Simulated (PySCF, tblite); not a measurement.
Species: C2H3F4NO4S2.
Atom-mapped SMILES: `[CH3:1][N:2]([S:3](=[O:4])(=[O:5])[F:6])[S:7](=[O:8])(=[O:9])[C:10]([F:11])([F:12])[F:13]` (hydrogens: H14, H15, H16 on C1)

Computed geometry: GFN2-xTB, gas phase.

Give the optimised bond lengths and angles.

```
                  bond  length (Å)
                 C1–N2       1.449
                 N2–S3       1.635
          S3=O4, S3=O5       1.406
                 S3–F6       1.604
                 N2–S7       1.652
                 S7=O8       1.411
                 S7=O9       1.420
                S7–C10       1.900
      C10–F11, C10–F12       1.332
               C10–F13       1.313
C1–H14, C1–H15, C1–H16       1.089
```

Bonds in one row agree within 0.01 Å and their mean is given. A selection of angles:
```
      angle  degrees
   C1–N2–S3    122.5
   C1–N2–S7    124.6
   S3–N2–S7    112.8
   N2–S3–O4    107.6
   N2–S3–O5    110.8
   N2–S3–F6     98.9
   O4–S3–O5    122.9
   O4–S3–F6    107.8
   O5–S3–F6    106.1
   N2–S7–O8    109.9
   N2–S7–O9    108.1
  N2–S7–C10    101.1
   O8–S7–O9    120.3
  O8–S7–C10    109.8
  O9–S7–C10    106.0
 S7–C10–F11    108.3
 S7–C10–F12    108.9
 S7–C10–F13    114.0
F11–C10–F12    107.1
F12–C10–F13    110.1
```

Dihedral angles: C1–N2–S3–O4 -150°; C1–N2–S7–O8 -140° (anticlinal); N2–S7–C10–F11 -126° (anticlinal). The mirror-image conformer, all signs reversed, is as good.

Of the pairs four or more bonds apart, O4···C10 is among the closest relative to their van der Waals radii: 2.75 Å, 85 % of the sum of Bondi's values. S3 (sulfonyl sulfur) is distorted tetrahedral (angles from 98.9° to 122.9°). The 3 C–F bonds span 1.313 Å (C10–F13, drawn single) to 1.335 Å (C10–F12, drawn single), a spread of 0.022 Å. S7 (sulfonyl sulfur) is distorted tetrahedral (angles from 101.1° to 120.3°). N2 (sulfonyl-bound nitrogen) is planar (angles 124.6°, 122.5° and 112.8°, sum 359.9°, 0.03 Å off the plane of its three neighbours).

Point group: C1 (no symmetry element, even within 0.4 Å). GFN2-xTB frequencies show an imaginary mode (37i cm⁻¹), so the point is no minimum at that level. 3 starts were optimised and ended at 0.00, 0.77 and 0.77 kcal/mol (GFN2-xTB); the lowest of these is shown.

One of the runs behind this, the PBE0/pcSseg-1 NMR shielding run (16 atoms in its input), took 95 s of wall time on one thread (processor not recorded).
